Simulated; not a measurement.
The numbers below are computed, except where a source is named.
The nuclear charge of neutral radon is varied continuously with 86 electrons held in [Rn]. Level of theory: Dirac Kohn-Sham, PBE, spin-unpolarised, spherical densities, finite nucleus; Fermi nuclear charge, rms radius 5.6915 fm (a radial shooting solver on a logarithmic mesh with Libxc functionals). By the Hellmann-Feynman theorem dE/dZ = E(electron-nucleus)/Z, the electronic potential at the nucleus (averaged over a nucleus of fixed radius).

Z	E (hartree)	E(electron-nucleus)/Z (hartree)	HOMO	e(HOMO) (eV)	<r> HOMO (bohr)
85.8	-23472.3709	-696.736	6p3/2	-5.132	2.668
85.9	-23542.1123	-698.092	6p3/2	-5.951	2.631
86	-23611.9894	-699.450	6p3/2	-6.791	2.596
86.1	-23682.0023	-700.808	6p3/2	-7.650	2.563
86.2	-23752.1511	-702.168	6p3/2	-8.528	2.531
86.3	-23822.4360	-703.529	6p3/2	-9.425	2.501
86.4	-23892.8571	-704.892	6p3/2	-10.340	2.473
86.5	-23963.4145	-706.256	6p3/2	-11.272	2.445
86.6	-24034.1084	-707.622	6p3/2	-12.221	2.419
86.7	-24104.9389	-708.989	6p3/2	-13.186	2.393
86.8	-24175.9062	-710.358	6p3/2	-14.167	2.369
86.9	-24247.0105	-711.728	6p3/2	-15.164	2.346
87	-24318.2518	-713.099	6p3/2	-16.177	2.323

The central difference of E at Z = 86 is -699.450 hartree, to compare with the third column; the second derivative is -13.6 hartree.

Timing: 13 timed runs behind this took 0.16 to 0.19 s of wall time each (median 0.17 s), on one thread (processor not recorded).
